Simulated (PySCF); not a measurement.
C2H8AlF2N (SMILES CNC.[F][AlH][F]), singlet, at a GFN2-xTB geometry (such geometries of metal compounds can be far from the true shape); CASSCF(8,9)/STO-3G in PySCF.

Input for PySCF:
```python
from pyscf import gto, scf, mcscf
import numpy

mol = gto.Mole()
mol.atom = '''
    Al    0.94755760    0.50245108    0.16916649
    H     2.23339803   -0.27800800    0.02050953
    F     0.61218008    1.08413451    1.68768383
    F     0.44516543    1.34863464   -1.16751031
    C    -0.32628274   -1.79129795   -1.07479814
    N    -0.49457877   -0.97312714    0.11822183
    C    -1.83176683   -0.39484297    0.20905050
    H    -1.04070912   -2.61888376   -1.11046463
    H    -0.46281030   -1.15864994   -1.95056294
    H     0.68861541   -2.18426187   -1.09762973
    H    -0.34784778   -1.56335337    0.93563112
    H    -2.61028797   -1.16324818    0.22095338
    H    -1.98608529    0.26132120   -0.64717681
    H    -1.89828233    0.20703285    1.11494722
'''
mol.basis = 'sto-3g'
mol.verbose = 4
mol.build()

mf = scf.RHF(mol)
mf.kernel()
mc = mcscf.CASSCF(mf, 9, 8)
mc.fix_spin_(ss=0.0)
mc.kernel()
occ = numpy.linalg.eigvalsh(mc.fcisolver.make_rdm1(mc.ci, mc.ncas, mc.nelecas))[::-1]
ss = mc.fcisolver.spin_square(mc.ci, mc.ncas, mc.nelecas)[0]
print('natural occupations', occ.round(4), ' <S^2>', round(ss, 4))
```

Task: What does PySCF print? Leave out banner, timings and long lists.

Result: 
```
PySCF version 2.14.0

[INPUT] verbose = 4
[INPUT] num. atoms = 14
[INPUT] num. electrons = 58
[INPUT] charge = 0
[INPUT] spin (= nelec alpha-beta = 2S) = 0
[INPUT] symmetry False subgroup None
[INPUT] Mole.unit = angstrom
[INPUT] Symbol           X                Y                Z      unit          X                Y                Z       unit  Magmom
[...]
nuclear repulsion = 329.117669844368
number of shells = 28
number of NR pGTOs = 126
number of NR cGTOs = 42
basis = sto-3g
ecp = {}

******** <class 'pyscf.scf.hf.RHF'> ********
method = RHF
initial guess = minao
damping factor = 0
level_shift factor = 0
DIIS = <class 'pyscf.scf.diis.CDIIS'>
diis_start_cycle = 1
diis_space = 8
diis_damp = 0
SCF conv_tol = 1e-09
SCF conv_tol_grad = None
SCF max_cycles = 50
direct_scf = True
direct_scf_tol = 1e-13
Set gradient conv threshold to 3.16228e-05
Initial guess from minao.
init E= -568.553170696466
[...]
cycle= 1 E= -568.284417430647  delta_E= 0.269  |g|= 0.489  |ddm|= 4.12
[...]
cycle= 2 E= -568.405259223426  delta_E= -0.121  |g|= 0.104  |ddm|= 0.983
[...]
cycle= 3 E= -568.410210330333  delta_E= -0.00495  |g|= 0.03  |ddm|= 0.176
[...]
cycle= 4 E= -568.410808575233  delta_E= -0.000598  |g|= 0.00657  |ddm|= 0.0752
[...]
cycle= 5 E= -568.410834613597  delta_E= -2.6e-05  |g|= 0.00161  |ddm|= 0.015
[...]
cycle= 6 E= -568.410836286109  delta_E= -1.67e-06  |g|= 0.000314  |ddm|= 0.00396
[...]
cycle= 7 E= -568.41083635215  delta_E= -6.6e-08  |g|= 5.33e-05  |ddm|= 0.000834
[...]
cycle= 8 E= -568.4108363543  delta_E= -2.15e-09  |g|= 1.63e-05  |ddm|= 0.000135
[...]
cycle= 9 E= -568.410836354533  delta_E= -2.33e-10  |g|= 3.2e-06  |ddm|= 5.25e-05
[...]
Extra cycle  E= -568.410836354541  delta_E= -7.5e-12  |g|= 1.37e-06  |ddm|= 6.7e-06
converged SCF energy = -568.410836354541

******** <class 'pyscf.mcscf.mc1step.CASSCF'> ********
CAS (4e+4e, 9o), ncore = 25, nvir = 8
max_cycle_macro = 50
max_cycle_micro = 4
conv_tol = 1e-07
conv_tol_grad = None
orbital rotation max_stepsize = 0.02
orbital rotation threshold for CI restart = 0.01
augmented hessian ah_max_cycle = 30
augmented hessian ah_conv_tol = 1e-12
augmented hessian ah_linear dependence = 1e-14
augmented hessian ah_level shift = 1e-08
augmented hessian ah_start_tol = 2.5
augmented hessian ah_start_cycle = 3
augmented hessian ah_grad_trust_region = 3
kf_trust_region = 3
kf_interval = 4
ci_response_space = 4
ci_grad_trust_region = 3
with_dep4 0
natorb = False
canonicalization = True
sorting_mo_energy = False
[...]
CASCI E = -568.416531421519  S^2 = 0.0000000
[...]
               |grad[o]|=0.00232  |grad[c]|=0.0122  |ddm|=0.00565  |maxRot[o]|=0.0699
macro iter   9 ( 20 JK    4 micro), CASSCF E = -568.449914057312  dE = -6.01664095e-05  S^2 = 0.0000000
               |grad[o]|=0.00104  |grad[c]|=0.00348  |ddm|=0.00117  |maxRot[o]|=0.156
macro iter  10 ( 21 JK    4 micro), CASSCF E = -568.450006455966  dE = -9.23986537e-05  S^2 = 0.0000000
               |grad[o]|=0.000992  |grad[c]|=0.00211  |ddm|=0.00106  |maxRot[o]|=0.302
macro iter  11 ( 21 JK    4 micro), CASSCF E = -568.450089276633  dE = -8.28206670e-05  S^2 = 0.0000000
               |grad[o]|=0.000582  |grad[c]|=0.00172  |ddm|=0.00067  |maxRot[o]|=0.262
macro iter  12 ( 21 JK    4 micro), CASSCF E = -568.450125429501  dE = -3.61528686e-05  S^2 = 0.0000000
               |grad[o]|=0.000438  |grad[c]|=0.00107  |ddm|=0.000924  |maxRot[o]|=0.305
macro iter  13 ( 19 JK    4 micro), CASSCF E = -568.450137682333  dE = -1.22528319e-05  S^2 = 0.0000000
               |grad[o]|=0.000305  |grad[c]|=0.00117  |ddm|=0.00106  |maxRot[o]|=0.158
macro iter  14 (  9 JK    2 micro), CASSCF E = -568.450140640821  dE = -2.95848815e-06  S^2 = 0.0000000
               |grad[o]|=0.000298  |grad[c]|=0.000573  |ddm|=0.000269  |maxRot[o]|=0.0103
macro iter  15 (  4 JK    1 micro), CASSCF E = -568.450141456020  dE = -8.15198518e-07  S^2 = 0.0000000
               |grad[o]|=8.86e-05  |grad[c]|=0.000629  |ddm|=0.000142  |maxRot[o]|=0.00564
macro iter  16 (  4 JK    1 micro), CASSCF E = -568.450141723785  dE = -2.67765017e-07  S^2 = 0.0000000
               |grad[o]|=6.64e-05  |grad[c]|=0.000414  |ddm|=0.000105  |maxRot[o]|=0.0032
macro iter  17 (  7 JK    1 micro), CASSCF E = -568.450141891000  dE = -1.67214807e-07  S^2 = 0.0000000
               |grad[o]|=4.62e-05  |grad[c]|=0.000293  |ddm|=7.49e-05  |maxRot[o]|=0.00832
macro iter  18 (  3 JK    1 micro), CASSCF E = -568.450141951941  dE = -6.09412609e-08  S^2 = 0.0000000
               |grad[o]|=5.08e-05  |grad[c]|=0.000198  |ddm|=4.48e-05  |maxRot[o]|=0.0016
1-step CASSCF converged in  18 macro (283 JK  56 micro) steps
CASSCF canonicalization
Density matrix diagonal elements [1.99260641 1.99434817 1.9762504  1.98144916 0.00922695 0.02374408
 0.00545491 0.00524039 0.01167954]
CASSCF energy = -568.450141951941
CASCI E = -568.450141951941  E(CI) = -16.0046489256786  S^2 = 0.0000000
natural occupations [1.9950e+00 1.9948e+00 1.9809e+00 1.9763e+00 2.8100e-02 1.5600e-02
 9.2000e-03 1.0000e-04 0.0000e+00]  <S^2> 0.0
```
